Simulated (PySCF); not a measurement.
**Calculated NMR data**

PySCF calculation with PBE0/pcSseg-1 with gauge-including orbitals and GFN2-xTB structure; in vacuum, no relativistic terms, a single conformation, equivalent nuclei averaged.

Scale: 1H, 13C vs TMS (reference shieldings calculated alike). Splittings of carbon signals by F and P are missing where no couplings were computed. Where no couplings were computed, multiplicities follow the n + 1 count of equivalent neighbours, and m marks all less simple cases (inequivalent or close neighbours, rings, F or P nearby). Shifts are as computed. Against solution values, carbons near 30 ppm lie about +3 ppm off and those near 130 ppm about +5 ppm; carbons on Cl a further +6 ppm. Of 1211 compounds with measured shifts, 218 miss one by over three times the rms of a fit or turn the order of signals round; such compounds aren't used in these exercises. Carbons bonded to Cl come out too deshielded.

**1.** `C/C=C(C=O)/C(Cl)=C/F`, C₆H₆ClFO. 1H NMR (500 MHz, computed): δ 10.43 (s, 1H), 9.11 (m, 1H), 7.78 (q, 1H), 2.48 (d, 3H). 13C{1H} NMR (computed): δ 189.4 (CH), 163.1 (CH), 161.1 (CH), 135.6 (C), 124.2 (C), 16.2 (CH3).

**2.** `Cc1ccpc(C=O)c1`, C₇H₇OP. 1H NMR (500 MHz, computed): δ 10.25 (m, 1H), 9.41 (m, 1H), 8.16 (m, 1H), 8.07 (m, 1H), 2.73 (s, 3H). 13C{1H} NMR (computed): δ 197.3 (CH), 175.8 (C), 168.8 (CH), 145.2 (CH), 144.9 (C), 143.6 (CH), 26.2 (CH3).

**3.** `CCOC(C(OCC=C)=O)=O`, C₇H₁₀O₄. 1H NMR (500 MHz, computed): δ 6.13 (m, 1H), 5.85 (m, 1H), 5.70 (m, 1H), 4.96 (d, 2H), 4.27 (q, 2H), 1.48 (t, 3H). 13C{1H} NMR (computed): δ 164.2 (C), 163.6 (C), 140.5 (CH), 129.7 (CH2), 71.0 (CH2), 65.7 (CH2), 15.8 (CH3).

Timing: 3 timed runs behind this (PBE0/pcSseg-1 NMR shielding; inputs of 15 to 21 atoms) took 52 s to 2.3 min of wall time each, on one thread of Arm Neoverse N1 (where recorded). Some hosts were shared, so the times are rough.
